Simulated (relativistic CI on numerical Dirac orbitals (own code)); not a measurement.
**Es2+: 5f valence photoemission**

Computed with this model: Dirac-Coulomb-Breit CI, orbitals from a KLI potential per configuration, model QED, valence Slater integrals scaled by 0.7, multiplet model of photoemission in the sudden approximation; configurations [Rn] 5f11 → [Rn] 5f10; 80 K; Lorentzian 0.2 eV and Gaussian 0.3 eV FWHM. Energies are those of the free ion, without screening or charge transfer. The energies are binding energies and can lie tens of eV above those of solids. S is read from ⟨S²⟩ = S(S + 1).

Field parameters in Wybourne normalisation; cubic f-shell fields have B⁴₄ = √(5/14) B⁴₀ and B⁶₄ = −√(7/2) B⁶₀. The field is a parameter set, without covalency.

free ion: ground-state S = 1.41, centroid 22.86 eV. Peaks (eV, height): 20.9 (100), 22.3 (63), 23.2 (66), 23.8 (84), 24.3 (67).

Oh, B40 = 4370, B60 = 620 cm⁻¹: ground-state S = 1.41, centroid 22.87 eV. Peaks (eV, height): 20.9 (100), 22.3 (59), 23.2 (68), 23.8 (82), 24.4 (58).

D4h, B20 = -1650, B40 = -60, B44 = 590, B60 = -100, B64 = -850 cm⁻¹: ground-state S = 1.41, centroid 22.86 eV. Peaks (eV, height): 20.9 (100), 22.3 (62), 23.2 (65), 23.8 (80), 24.3 (67).

Strongest unbroadened transitions for free ion:

| Energy (eV) | Relative strength |
| --- | --- |
| 20.87 | 100.0 |
| 22.05 | 23.3 |
| 22.22 | 25.6 |
| 22.42 | 33.2 |
| 22.85 | 14.3 |
| 23.02 | 4.4 |
| 23.11 | 36.9 |
| 23.17 | 5.4 |
| 23.40 | 29.4 |
| 23.46 | 1.9 |
| 23.81 | 20.5 |
| 23.82 | 47.1 |
| 23.99 | 9.3 |
| 24.35 | 51.9 |
| 24.37 | 6.6 |
| 24.95 | 3.1 |
| 25.09 | 2.6 |
| 25.59 | 2.3 |
